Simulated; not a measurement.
cis-[CrF2(en)2]+ (C4H16CrF2N4⁺). Total charge 1; quartet. Geometry PBE-D4/def2-SVP; atoms count from 1.

```
atom    x (Å)    y (Å)    z (Å)
  C1   0.4628   1.6050  -2.1532
  C2  -0.7432   2.2626  -1.4903
  C3   1.1140  -1.9405   1.6984
  C4   0.1594  -1.0650   2.5037
 Cr5  -0.5148  -0.4472  -0.2898
  F6  -0.6874  -1.1042  -1.9702
  F7  -1.9737  -1.2079   0.4706
  N8   1.1095   0.6793  -1.1802
  N9  -1.6320   1.1940  -0.9814
 N10   0.5254  -2.1557   0.3574
 N11  -0.1120   0.1881   1.7434
 H12   1.7389   1.2015  -0.5529
 H13   1.6995   0.0115  -1.6967
 H14   1.1674   2.3699  -2.5410
 H15   0.1236   0.9794  -3.0021
 H16  -0.4233   2.8883  -0.6295
 H17  -1.2573   2.9376  -2.2072
 H18  -2.1041   0.7081  -1.7630
 H19  -2.3729   1.5487  -0.3614
 H20  -0.2901  -2.7895   0.4134
 H21   1.1859  -2.5798  -0.3082
 H22   1.3092  -2.8934   2.2349
 H23   2.0950  -1.4345   1.5705
 H24  -0.8143  -1.5817   2.6130
 H25   0.5655  -0.8647   3.5171
 H26   0.6436   0.8719   1.8983
 H27  -0.9746   0.6182   2.1065
```

Single mean-field runs in def2-TZVP are fitted with def2-universal-jkfit. Another isomer (quartet) lies 0.41 eV lower at PBE0-D4/def2-TZVP; other spin states weren't run for this one.

Q: Estimate the Mulliken populations from the PBE0/def2-TZVP orbitals of the program.

A: 
| atom | charge (e) | spin (α − β) | d electrons |
| --- | --- | --- | --- |
| C1 | -0.20 | 0.00 | – |
| C2 | -0.17 | 0.00 | – |
| C3 | -0.17 | 0.00 | – |
| C4 | -0.20 | 0.00 | – |
| Cr5 | 0.64 | 3.15 | 4.39 |
| F6 | -0.50 | 0.03 | – |
| F7 | -0.50 | 0.03 | – |
| N8 | -0.41 | -0.06 | – |
| N9 | -0.37 | -0.07 | – |
| N10 | -0.37 | -0.07 | – |
| N11 | -0.41 | -0.06 | – |
| H12 | 0.25 | 0.00 | – |
| H13 | 0.28 | 0.00 | – |
| H14 | 0.17 | 0.00 | – |
| H15 | 0.20 | 0.00 | – |
| H16 | 0.15 | 0.00 | – |
| H17 | 0.18 | 0.00 | – |
| H18 | 0.32 | 0.01 | – |
| H19 | 0.28 | 0.00 | – |
| H20 | 0.32 | 0.01 | – |
| H21 | 0.28 | 0.00 | – |
| H22 | 0.18 | 0.00 | – |
| H23 | 0.15 | 0.00 | – |
| H24 | 0.20 | 0.00 | – |
| H25 | 0.17 | 0.00 | – |
| H26 | 0.25 | 0.00 | – |
| H27 | 0.28 | 0.00 | – |
Mulliken values depend strongly on the basis.

Q: Where does the spin sit?

A: Summed by element: C 0.02, Cr 3.15, F 0.06, N -0.25, H 0.03, of 3 unpaired in all. Largest on single atoms: Cr5 3.15, N10 -0.07, N9 -0.07.

Q: And the Mayer bond orders between heavy atoms (over 0.3)?

A: Cr5–F6 0.83 (1.81 Å); Cr5–F7 0.83 (1.81 Å); Cr5–N8 0.46 (2.17 Å); Cr5–N9 0.51 (2.10 Å); Cr5–N10 0.51 (2.10 Å); Cr5–N11 0.46 (2.17 Å); C1–C2 1.01 (1.53 Å); C1–N8 0.94 (1.49 Å); C2–N9 0.95 (1.48 Å); C3–C4 1.01 (1.53 Å); C3–N10 0.95 (1.48 Å); C4–N11 0.94 (1.49 Å).
